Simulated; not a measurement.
A set of 12 reactions (substitution), with CCSD(T)/CBS values in kJ/mol:

| reaction | ΔE |
| --- | --- |
| `C#CCCCO` + H–F → `OCCCF` + `C#C` | 63.3 |
| `NC(O)(F)S` + H–F → `NC(F)(F)S` + H₂O | 11.2 |
| `C#CCCCO` + `O=CO` → `O=COCCO` + `C#CC` | 27.6 |
| `N=CC([SiH3])Cl` + H–F → `N=CC(F)[SiH3]` + HCl | 41.5 |
| `C/C=C/C(F)(F)F` + H₂Se → `C[SeH]` + `C=CC(F)(F)F` | 20.8 |
| `CO[CH](Cl)[InH2]` + HCl → `Cl[CH](Cl)[InH2]` + CH₃OH | -8.3 |
| `CCC(F)S` + `BN` → `BNC(F)S` + `CC` | 31.8 |
| `[SiH3]C1[SiH2][SiH2]1` + NH₃ → `NC1[SiH2][SiH2]1` + SiH₄ | 88.7 |
| `[SbH2][O]C1=CC1` + H₂S → `SC1=CC1` + `[OH][SbH2]` | -26.4 |
| `O[C]1([InH2])CC1` + H₂Se → `OC1([SeH])CC1` + `[InH3]` | 5.0 |
| `CC(O)(Cl)I` + H–F → `CC(F)(Cl)I` + H₂O | 20.1 |
| `FCC(Br)I` + `CCCO` → `CCCOCF` + `BrCI` | 8.0 |

Gas-phase electronic energies from the program, PBE0-D4/def2-TZVP geometries. CCSD(T)/CBS adds triple-zeta CCSD(T) − MP2 to the extrapolated MP2 energy (def2 sets, frozen cores). This one scheme is used for every species. DFT in def2-TZVPP. def2 core potentials past Kr. For Br, I, In, Sb, Se outer-core shells are correlated without core-valence functions, which leaves a few kJ/mol of doubt a bond. Scalar relativity is left out up to krypton. One conformer a species, not always the lowest. Close contacts that the SMILES don't draw, and that count in the energies: In···Cl 2.96 Å in `CO[CH](Cl)[InH2]`; H···Si 1.62 Å in `[SiH3]C1[SiH2][SiH2]1`.

(1) Give the mean, mean absolute and largest difference (level minus CCSD(T)/CBS, kJ/mol) for: r2SCAN-D4, PBE0-D4, ωB97X-V, ωB97M-V, B2PLYP, PBE, PBE0, HF/def2-TZVPP, MP2/def2-TZVPP, SCS-MP2/def2-TZVPP, CCSD/def2-TZVPP, MP2/def2-QZVPP, SCS-MP2/def2-QZVPP, MP2/CBS(def2). (Best estimate.)

The largest T1 diagnostic in the set is 0.016, for `O=CO` (customary mark 0.02).

CCSD(T)/CBS is a level of theory with its own doubt, and the functionals carry their triple-zeta basis error, so these figures describe this set and don't rank the functionals.

Answers

(1) The calculation gave: 
```
             level   mean  mean absolute  largest
         r2SCAN-D4   -5.0            6.8    -13.9
           PBE0-D4   -2.5            4.0    -10.8
           ωB97X-V   -6.3            8.3    -18.5
           ωB97M-V   -3.3            5.7    -12.6
            B2PLYP   -5.5            5.8    -11.9
               PBE   -6.1            6.5    -14.5
              PBE0   -5.0            5.5    -11.7
     HF/def2-TZVPP  -11.9           13.6    -28.2
    MP2/def2-TZVPP    2.6            3.5     10.0
SCS-MP2/def2-TZVPP   -1.6            2.1     -5.7
   CCSD/def2-TZVPP   -2.3            4.1     -9.4
    MP2/def2-QZVPP    3.2            4.7     12.0
SCS-MP2/def2-QZVPP   -1.0            1.8     -4.8
     MP2/CBS(def2)    3.6            5.7     13.5
```

Wall-clock times of runs on species here (2 to 15 atoms): PBE0-D4/def2-TZVPP single point (41 runs), 0.15 to 5.5 s each on 2 to 4 threads; wB97X-V/def2-TZVPP single point (41 runs), 0.4 to 14 s each on 2 to 4 threads; wB97M-V/def2-TZVPP single point (41 runs), 0.55 to 20 s each on 2 to 4 threads; CCSD(T)/def2-QZVPP single point (13 runs), 0.75 s to 8 min each on 2 threads; MP2/def2-QZVPP single point (27 runs), 3.8 to 57 s each on 2 to 4 threads, plus one NVIDIA H100 GPU for one of the runs; PBE0-D4/def2-TZVP vibrational analysis (38 runs), 0.8 s to 4.7 min each on 2 to 4 threads, plus one NVIDIA H100 GPU for one of the runs. They ran on various AMD EPYC, Arm Neoverse and Intel Xeon processors (where recorded). Some hosts and some GPUs were shared with other jobs. The program was a development build.
